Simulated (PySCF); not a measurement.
Compound: C₃H₅FN₂Si.
SMILES with atom numbers: `[F:1][c:2]1[cH:3][n:4][cH:5][n:6]1[SiH3:7]` (hydrogens: H8 on C3; H9 on C5; H10, H11, H12 on Si7)

Cartesian coordinates in Å at the GFN2-xTB level; atoms count from 1:
```
atom  x, y, z in Å
F1    -0.4353    2.1249    0.2466
C2    -0.8092    0.8542    0.0684
C3    -2.0351    0.2870   -0.0584
N4    -1.8590   -1.0587   -0.2196
C5    -0.5806   -1.2633   -0.1872
N6     0.1461   -0.1192   -0.0106
Si7    1.8856    0.1323    0.0996
H8    -3.0071    0.7334   -0.0446
H9    -0.1126   -2.2208   -0.2881
H10    2.4199   -1.2170   -0.0458
H11    2.1394    0.7216    1.4106
H12    2.2490    1.0247   -0.9969
```

The closed-shell SCF was solved with PySCF and density fitting under several settings on one GFN2-xTB geometry (grid level 2 and gas phase unless stated).

```json
{"settings": "B97-D/MINI", "basis functions": "44", "SCF cycles": "14", "E (Eh)": "-611.8631", "HOMO (eV)": "-7.27", "LUMO (eV)": "-2.24", "dipole (D)": "3.35"}
{"settings": "KT3/pcSseg-1, grid level 1, start guess vsap", "basis functions": "151", "SCF cycles": "16", "E (Eh)": "-623.1164", "HOMO (eV)": "-5.57", "LUMO (eV)": "-0.97", "dipole (D)": "3.28"}
```

Problem. Estimate the row for these settings: revPBE/6-31++G**, grid level 4, energy threshold 1e-07 Eh.

Solution. 
```
                                                 settings  basis functions  SCF cycles     E (Eh)  HOMO (eV)  LUMO (eV)  dipole (D)
revPBE/6-31++G**, grid level 4, energy threshold 1e-07 Eh              160           9  -615.9922      -5.54      -1.12        3.37
```

Problem. Over all rows, what range does the HOMO–LUMO gap span?

Solution. From 4.42 eV (revPBE/6-31++G**, grid level 4, energy threshold 1e-07 Eh) to 5.03 eV (B97-D/MINI). The functional of the narrowest has no exact exchange, that of the widest no exact exchange.

Whole jobs, the steps after the SCF included, on Arm Neoverse V1, one thread (shared host):

```json
{"settings": "B97-D/MINI", "work after the SCF": "shieldings, ring-centre shieldings, charges and field gradients", "wall time": "6.3 s", "peak memory": "0.35 GiB"}
{"settings": "KT3/pcSseg-1, grid level 1, start guess vsap", "work after the SCF": "shieldings, ring-centre shieldings, charges and field gradients, density and orbital grids written", "wall time": "28 s", "peak memory": "0.66 GiB"}
{"settings": "revPBE/6-31++G**, grid level 4, energy threshold 1e-07 Eh", "work after the SCF": "spin–spin couplings from 12 perturbed nuclei, spin–dipole term for 4 of them", "wall time": "40 s", "peak memory": "0.51 GiB"}
```

B97-D ran without the empirical dispersion term, which would shift the total energy alone. Cycle counts include a coarse-grid stage where the run had one. All basis functions are spherical, in the Pople sets too. KT3 was designed for NMR shieldings or shifts; total energies of different functionals aren't comparable.
